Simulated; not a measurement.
All-electron atom: the lawrencium ion Lr84+ in [Ne] 3s1 3p6 3d1 4f1 (not the ground configuration).

Method: scalar-relativistic Kohn-Sham, PBEsol, spin-polarised, spherical densities, finite nucleus; open shells are filled with parallel spins first (spin-orbit coupling, left out, can overturn this in heavy ions); Fermi nuclear charge, rms radius 5.95 fm (estimated from 0.836 A^(1/3) + 0.57 fm); computed with a radial shooting solver on a logarithmic mesh with Libxc functionals.

Energy parts (eV):
total: -761409.38
kinetic: 997266.34
electron-nucleus: -1816083.26
Hartree: 64916.98
exchange-correlation: -7509.43

Orbitals (lengths in bohr, moments of r in powers of bohr; r(max) is where P^2 peaks; r(90%) holds 90 % of the orbital's charge):
orbital	occ.	eigenvalue (eV)	r(max)	r(90%)	<r^2>	<1/r>
1s up	1	-161661.1	0.006494	0.0215	0.0001868	153.0
1s down	1	-161652.9	0.006494	0.0215	0.0001868	153.0
2s up	1	-37806.93	0.04004	0.0748	0.002711	36.39
2s down	1	-37793.10	0.04004	0.0747	0.002709	36.39
2p up	3	-31565.11	0.03549	0.0752	0.002585	28.19
2p down	3	-31552.21	0.03549	0.0752	0.002583	28.20
3s up	1	-14722.32	0.1113	0.173	0.01602	13.97
3s down	0	-14690.18	0.1113	0.173	0.01603	13.96
3p up	3	-12956.59	0.1156	0.183	0.01747	11.70
3p down	3	-12925.41	0.1156	0.183	0.01748	11.70
3d up	1	-11896.40	0.09340	0.168	0.01408	10.70
3d down	0	-11865.28	0.09335	0.168	0.01408	10.70
4s up	0	-7645.614	0.2265	0.319	0.05742	7.117
4s down	0	-7624.676	0.2267	0.319	0.05752	7.108
4p up	0	-6948.607	0.2391	0.337	0.06359	6.235
4p down	0	-6928.755	0.2393	0.337	0.06369	6.227
4f up	1	-6271.174	0.1787	0.294	0.04567	5.596
4f down	0	-6245.919	0.1790	0.295	0.04585	5.586

The highest occupied level is 4f up at -6271.2 eV. The configuration is held as typed, so some empty levels lie below it. Spin moment in Bohr magnetons: 3. The electron density at the nucleus is 1.735e+07 e/bohr^3 (large components only).

The run behind this took 0.14 s on one thread (processor not recorded).
